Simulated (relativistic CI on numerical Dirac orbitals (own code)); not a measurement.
**Line list: Electric-dipole lines, Mc⁹⁸⁺**

Calculated at this level of theory: Dirac-Coulomb-Breit CI, KLI orbitals optimised for each configuration, model QED (radiative potential, 1s self-energy scaled to tabulated hydrogen-like ionisation energies up to Z = 110 and extrapolated), unscaled Slater integrals (own radial code, finite nucleus).

Configurations in the expansion (outside the closed core [Ne]): 3s2 3p5, 3s2 3p4 3d, 3s 3p6, 3s 3p5 3d, 3s 3p4 3d2, 3p6 3d, 3s2 3p4 4s, 3s2 3p3 3d 4p, 3s2 3p4 4p, 3s 3p4 3d 4s, 3s2 3p4 4d, 3s2 3p4 4f, 3p6 4s, 3s2 3p3 3d 4s, 3s2 3p2 3d2 4s, 3s 3p3 3d2 4s, 3s2 3p2 3d 4s2, 3s2 3p2 3d 4s 4p, 3s2 3p2 3d 4s 4d. Double excitations out of closed p, d and f shells are left out; levels of such configurations are missing from the list, as are those of other unlisted configurations, and high levels can miss mixing partners.

```
λ vac (nm)                   Lower                        Upper   A (s⁻¹)  E lower (10³ cm⁻¹)  E upper (10³ cm⁻¹)
   0.15544     3s2 3p5 2P°_3/2 [1]      3s2 3p4 4d 2D_5/2 [200]  5.56e+14                 0.0             64331.9
   0.20546   3s2 3p4 3d 2F_7/2 [4]  3s2 3p3 3d 4s 2F°_5/2 [139]  2.88e+14              3466.4             52137.0
   0.20565   3s2 3p4 3d 4F_9/2 [8]  3s2 3p3 3d 4s 4F°_9/2 [151]  2.14e+14              8228.6             56856.0
   0.20568   3s2 3p4 3d 2F_7/2 [4]  3s2 3p3 3d 4s 2F°_7/2 [136]  2.25e+14              3466.4             52086.0
   0.20584     3s2 3p5 2P°_3/2 [1]      3s2 3p4 4s 2P_3/2 [126]  4.35e+14                 0.0             48582.5
   0.31310     3s2 3p5 2P°_3/2 [1]       3s2 3p4 3d 2P_1/2 [21]  5.54e+14                 0.0             31938.3
   0.31496     3s2 3p5 2P°_3/2 [1]       3s2 3p4 3d 2D_3/2 [20]  2.35e+14                 0.0             31749.9
   0.31561     3s2 3p5 2P°_3/2 [1]       3s2 3p4 3d 2D_5/2 [19]  2.27e+14                 0.0             31684.2
   0.31772   3s2 3p4 3d 4F_9/2 [8]       3s 3p5 3d 2F°_7/2 [55]  2.45e+14              8228.6             39702.6
   0.31790   3s2 3p4 3d 4D_5/2 [3]       3s 3p5 3d 2D°_3/2 [28]  2.18e+14              3462.1             34918.2
   0.31860   3s2 3p4 3d 2F_7/2 [4]       3s 3p5 3d 2F°_5/2 [27]  3.01e+14              3466.4             34853.6
   0.32035  3s2 3p4 3d 2D_5/2 [12]       3s 3p5 3d 2P°_3/2 [58]  2.88e+14              8831.9             40047.8
   0.32064  3s2 3p4 3d 2G_7/2 [17]      3s 3p5 3d 2F°_5/2 [185]  2.71e+14             31156.8             62344.8
   0.32072  3s2 3p4 3d 2D_5/2 [10]       3s 3p5 3d 2D°_5/2 [56]  2.55e+14              8665.9             39845.6
   0.32126   3s2 3p4 3d 2D_3/2 [6]       3s 3p5 3d 2D°_3/2 [28]  1.91e+14              3790.3             34918.2
   0.32229   3s2 3p4 3d 2F_7/2 [7]       3s 3p5 3d 2D°_5/2 [52]  1.66e+14              8212.5             39240.1
   0.32350   3s2 3p4 3d 4D_5/2 [3]       3s 3p5 3d 4D°_5/2 [25]  1.38e+14              3462.1             34373.7
   0.32356   3s2 3p4 3d 2F_7/2 [4]       3s 3p5 3d 2F°_7/2 [24]  1.66e+14              3466.4             34373.0
   0.32498   3s2 3p4 3d 4F_9/2 [8]       3s 3p5 3d 4F°_9/2 [51]  1.56e+14              8228.6             39000.0
    1.1323     3s2 3p5 2P°_3/2 [1]       3s2 3p4 3d 2D_5/2 [12]  9.28e+12                 0.0              8831.9
```

Terms are leading LS components. Brackets give the number of a level in order of energy, since labels repeat. The list gives strong lines, with weight on those to low levels, without lines whose two gauges differ by over a factor of 2.5, among the lowest 200 of 2276 levels, so that lines to higher ones, which can be the strongest, are missing. Levels whose partners in the same complex of configurations lie outside the list can be far off, and so can their lines. Rates are taken at the computed energies, electric ones in the length gauge.

At this charge energies of transitions that change n are usually good to better than 1 %, and those within a shell (Δn = 0) to a few per cent.

LS names give the leading component of a level, which can be under half, so a name can repeat, a term be missing and a line seem to break the LS rules.

Time and hardware: the run behind this took 1.5 s on one thread of Arm Neoverse V1. The host was shared, so the time is rough.
